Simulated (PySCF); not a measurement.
Trends in electronic spectra. The calculation used TDDFT PBE0/def2-SVPD, vertical, gas phase, core orbitals frozen in the response in PySCF. Geometries: GFN2-xTB; one conformer of each isolated species. Triplets are in the Tamm–Dancoff approximation.

Question: Rank by computed LUMO energy, lowest first.
A. `C#CCC(F)(F)CCl`
B. `C=C/C(F)=C(\Cl)CF`
C. `CN[SiH3]`
D. `FC1=C[C@@H](F)[C@H](Cl)C1`
E. `Cc1cccc(C=O)c1`
F. `c1cc2CCOc2cc1`
G. `C#C/C=C(/C#C)OCC`

Answer: E (-1.91 eV), B (-1.78 eV), G (-1.36 eV), D (-0.37 eV), F (-0.25 eV), A (0.12 eV), C (0.33 eV).

| SMILES | LUMO (eV) | HOMO (eV) | gap (eV) | α (au) | T1 (eV) | S1 (eV) | S1 mainly |
| --- | --- | --- | --- | --- | --- | --- | --- |
| Cc1cccc(C=O)c1 | -1.91 | -7.46 | 5.54 | 96.7 | 3.18 | 3.71 | H-1→L (95%) |
| C=C/C(F)=C(\Cl)CF | -1.78 | -7.15 | 5.37 | 83.2 | 2.88 | 5.08 | H→L (95%) |
| C#C/C=C(/C#C)OCC | -1.36 | -6.44 | 5.09 | 104.7 | 2.81 | 4.70 | H→L (93%) |
| FC1=C[C@@H](F)[C@H](Cl)C1 | -0.37 | -8.00 | 7.64 | 70.0 | 4.49 | 6.79 | H→L (52%) |
| c1ccc2c(c1)CCO2 | -0.25 | -6.19 | 5.95 | 91.3 | 3.97 | 4.93 | H→L (87%) |
| C#CCC(F)(F)CCl | 0.12 | -8.32 | 8.44 | 71.5 | 5.43 | 6.67 | H→L+1 (59%) |
| CN[SiH3] | 0.33 | -6.73 | 7.06 | 49.4 | 5.38 | 5.65 | H→L (99%) |

H and L stand for HOMO and LUMO.

- `Cc1cccc(C=O)c1`: Löwdin shares by element: HOMO carbon 66% or more (atoms not listed hold the other 34%); LUMO carbon 46% or more, oxygen 20% (atoms not listed hold the other 35%).
- `C=C/C(F)=C(\Cl)CF`: Löwdin shares by element: HOMO carbon 57% or more, chlorine 19% (atoms not listed hold the other 24%); LUMO carbon 76% or more (atoms not listed hold the other 24%).
- `C#C/C=C(/C#C)OCC`: Löwdin shares by element: HOMO carbon 66% or more (atoms not listed hold the other 34%); LUMO carbon 62% or more (atoms not listed hold the other 38%).
- `FC1=C[C@@H](F)[C@H](Cl)C1`: Löwdin shares by element: HOMO carbon 69% or more, fluorine 11% or more (atoms not listed hold the other 20%); LUMO carbon 58% or more, fluorine 8% or more (atoms not listed hold the other 34%).
- `c1ccc2c(c1)CCO2`: Löwdin shares by element: HOMO carbon 44% or more, oxygen 22% (atoms not listed hold the other 34%); LUMO carbon 68% or more (atoms not listed hold the other 32%).
- `C#CCC(F)(F)CCl`: Löwdin shares by element: HOMO carbon 87% or more; LUMO chlorine 48%, carbon 28% or more, fluorine 6% or more (atoms not listed hold the other 18%).
- `CN[SiH3]`: Löwdin shares by element: HOMO nitrogen 57%, carbon 11%, silicon 10%, hydrogen 6% or more (atoms not listed hold the other 15%); LUMO silicon 32%, carbon 15%, hydrogen 10% or more, nitrogen 9% (atoms not listed hold the other 34%).

Cost: 7 timed runs behind this (TDDFT PBE0/def2-SVPD; inputs of 10 to 17 atoms) took 6.3 s to 3.8 min of wall time each (median 52 s), on one thread of Arm Neoverse V2 or Intel Xeon at 2.5 GHz (where recorded). Some hosts were shared with other jobs, which can slow a run.
